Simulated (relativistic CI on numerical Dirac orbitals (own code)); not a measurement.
Th24+: computed level list

Method of calculation: Dirac-Coulomb-Breit CI, orbitals from a KLI potential per configuration, a model potential for QED, unscaled Slater integrals (own radial code, finite nucleus).

Configurations in the expansion (outside the closed core [Kr] 4d10): 4f¹⁴5s²5p⁴, 4f¹⁴5s5p⁵, 4f¹⁴5s²5p³5d, 4f¹⁴5p⁶, 4f¹⁴5s5p⁴5d, 4f¹⁴5s²5p³5f, 4f¹³5s²5p⁵, 4f¹⁴5s5p⁴5f, 4f¹⁴5s²5p³5g, 4f¹⁴5p⁵5d, 4f¹⁴5s²5p³6s, 4f¹⁴5s5p³5d², 4f¹⁴5s5p⁴5g, 4f¹⁴5s²5p²5d5f, 4f¹⁴5s²5p³6p, 4f¹³5s²5p⁴5d, 4f¹⁴5p⁵6s, 4f¹⁴5s5p⁴6s, 4f¹⁴5s²5p³6d, 4f¹⁴5s5p³5d6s, 4f¹⁴5s²5p²5f6s, 4f¹⁴5s²5p²5d², 4f¹⁴5s²5p5d³, 4f¹⁴5s5p²5d³, 4f¹⁴5s²5p5d²5f, 4f¹⁴5s5p²5d²5f, 4f¹⁴5p⁴5d², 4f¹⁴5p³5d³, 4f¹⁴5p³5d²5f, 4f¹³5p⁵5d², 4f¹⁴5s²5p²5d6s, 4f¹⁴5s²5p5d²6s, 4f¹⁴5s5p²5d²6s, 4f¹⁴5s²5p5d5f6s, 4f¹⁴5s5p²5d5f6s, 4f¹⁴5p⁵5f, 4f¹³5p⁶5f, 4f¹⁴5s²5p²6s², 4f¹⁴5s²5p5d6s², 4f¹⁴5s5p²5d6s², 4f¹⁴5s²5p5f6s², 4f¹⁴5s5p²5f6s². Double excitations out of closed p, d and f shells are left out; levels of such configurations are missing from the list, as are those of other unlisted configurations, and high levels can miss mixing partners. These lack a partner that the ground configuration has and come out too high: 4f¹³5s²5p⁴5d, 4f¹⁴5s²5p³5g, 4f¹⁴5s5p⁴5g, 4f¹⁴5s²5p³6p, 4f¹⁴5s²5p³6d.

The lowest level is 4f¹⁴5s²5p⁴ ³P2, with 69 % of that term; Hund's rules for 4f¹⁴5s²5p⁴ give ³P with J = 2, in agreement.

| No. | Configuration | Term | J | E (cm⁻¹) | % | Lifetime (s) |
| --- | --- | --- | --- | --- | --- | --- |
| 1 | 4f¹⁴5s²5p⁴ | ³P | 2 | 0 | 69 |  |
| 2 | 4f¹⁴5s²5p⁴ | ¹S | 0 | 44096 | 62 | 2.12e-01 |
| 3 | 4f¹⁴5s²5p⁴ | ³P | 1 | 448403 | 99 | 5.33e-07 |
| 4 | 4f¹⁴5s²5p⁴ | ¹D | 2 | 470296 | 69 | 9.47e-07 |
| 5 | 5p³(2P°)5d | ³D° | 2 | 765087 | 30 | 1.44e-10 |
| 6 | 5p³(2P°)5d | ³D° | 1 | 777831 | 28 | 7.02e-11 |
| 7 | 5p³(2P°)5d | ³P° | 0 | 778341 | 58 | 4.60e-08 |
| 8 | 5p³(2P°)5d | ³F° | 3 | 782592 | 28 | 2.92e-07 |
| 9 | 5p³(2P°)5d | ³F° | 4 | 853530 | 48 | 1.59e-04 |
| 10 | 5p³(2P°)5d | ³P° | 2 | 854608 | 28 | 2.73e-11 |
| 11 | 5p³(2P°)5d | ³D° | 3 | 922210 | 35 | 2.80e-12 |
| 12 | 5p³(4S°)5d | ³D° | 1 | 933629 | 32 | 5.08e-12 |
| 13 | 4f¹⁴5s²5p⁴ | ³P | 0 | 936883 | 61 | 2.14e-07 |
| 14 | 4f¹⁴5s5p⁵ | ³P° | 2 | 980116 | 75 | 3.49e-12 |
| 15 | 4f¹⁴5s5p⁵ | ¹P° | 1 | 1033776 | 42 | 2.46e-12 |
| 16 | 5p³(2D°)5d | ³D° | 1 | 1192402 | 47 | 2.64e-11 |
| 17 | 5p³(4S°)5d | ⁵D° | 0 | 1193010 | 49 | 1.01e-10 |
| 18 | 5p³(2D°)5d | ³F° | 2 | 1193228 | 44 | 1.44e-10 |
| 19 | 5p³(2D°)5d | ³F° | 3 | 1210407 | 35 | 8.06e-11 |
| 20 | 5p³(2D°)5d | ³G° | 4 | 1231964 | 51 | 2.59e-06 |
| 21 | 5p³(2P°)5d | ³F° | 2 | 1258266 | 61 | 1.37e-11 |
| 22 | 5p³(2D°)5d | ³D° | 3 | 1272638 | 59 | 1.84e-11 |
| 23 | 5p³(4S°)5d | ⁵D° | 4 | 1276153 | 51 | 7.15e-07 |
| 24 | 5p³(2D°)5d | ³D° | 1 | 1294630 | 40 | 4.17e-12 |
| 25 | 5p³(2D°)5d | ¹S° | 0 | 1297490 | 41 | 1.00e-10 |
| 26 | 5p³(2D°)5d | ³P° | 2 | 1300810 | 40 | 8.23e-13 |
| 27 | 5p³(4S°)5d | ³D° | 3 | 1300948 | 47 | 8.47e-13 |
| 28 | 5p³(2D°)5d | ³F° | 4 | 1303510 | 68 | 2.53e-06 |
| 29 | 5p³(2D°)5d | ³P° | 1 | 1306879 | 50 | 9.01e-13 |
| 30 | 5p³(2D°)5d | ³G° | 5 | 1310902 | 99 | 2.60e-06 |

Energies count from the lowest computed level; ° marks odd parity; lifetimes are radiative, by E1, M1, E2, M2, E3 decay to levels of this space only. Percentages are summed over parent terms; the parents shown are those of the largest component, closed shells are left out there.

The mean weight of the leading LS term, summed over parents, in these 30 levels is 52 %, and that of the leading jj configuration (from the same eigenvectors) 92 %, so jj coupling describes them better and the LS labels are nominal.

At this charge energies of transitions that change n are usually good to better than 1 %, and those within a shell (Δn = 0) to a few per cent.

LS names give the leading component of a level, which can be under half, so a name can repeat, a term be missing and a line seem to break the LS rules.

Time and hardware: the run behind this took 12 s of wall time on one thread of Intel Xeon 6975P-C (Granite Rapids). The host was shared with other jobs, which can slow a run.
